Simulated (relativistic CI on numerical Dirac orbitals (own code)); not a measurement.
# Lr65+: sensitivity of the levels to the model

Base calculation: Dirac-Coulomb-Breit CI, KLI orbitals optimised for each configuration, a model potential for QED, unscaled Slater integrals.

Configuration list (outside the closed core [Ar] 3d10): 4s²4p⁶4d², 4s²4p⁶4d4f, 4s²4p⁵4d³, 4s²4p⁵4d²4f, 4s4p⁶4d³, 4s4p⁶4d²4f, 4s²4p⁶4f5s, 4s²4p⁶4d5s, 4s²4p⁶4d5p, 4s²4p⁶4f², 4s²4p⁵4f³, 4s4p⁶4f³, 4s²4p⁶4f5p, 4s²4p⁵4f²5p, 4s4p⁶4f²5p. Double excitations out of closed p, d and f shells are left out; levels of such configurations are missing from the list, as are those of other unlisted configurations, and high levels can miss mixing partners.

Variants: (1) P86 correlation estimate; (2) configuration mixing switched off; (3) non-relativistic limit. Shifts of the energy above 4s²4p⁶4d² ³F2, in eV, for the lowest level and the first level of each name with at least 55 % of one term (blank where a level changes its place among those of its configuration and J or its character, or is not in the variant):

```
          Level     Base    Δ(1)    Δ(2)      Δ(3)
  4s²4p⁶4d² ³F2    0.000   0.000   0.000     0.000
  4s²4p⁶4d² ³P0   15.094  -0.001  +0.193    -6.784
  4s²4p⁶4d² ³F3  104.104  +0.001  +0.005  -104.104
  4s²4p⁶4d² ³P1  113.115   0.000  +0.378  -104.806
  4s²4p⁶4d² ¹G4  113.218  +0.001  +0.248          
  4s²4p⁶4d² ³F4  213.348  +0.001  +0.128          
  4s²4p⁶4d² ¹S0  234.243  -0.003  -0.245  -202.314
4s²4p⁶4d4f ³H°4  422.222  +2.117  -2.763          
 4s²4p⁵4d³ ³I°7  487.237  +0.237  -3.086  -231.223
```

At this charge energies of transitions that change n are usually good to better than 1 %, and those within a shell (Δn = 0) to a few per cent.

Ionisation energy from the two ground configurations alone: base 4542.21 eV; P86 correlation estimate 4544.3 eV. The NIST ASD value (theoretical) is 4540 eV.

LS names give the leading component of a level, which can be under half, so a name can repeat, a term be missing and a line seem to break the LS rules.

Cost: 4 timed runs behind this took 0.82 to 1.5 s of wall time each, on one thread of Arm Neoverse V1. The hosts were shared with other jobs.
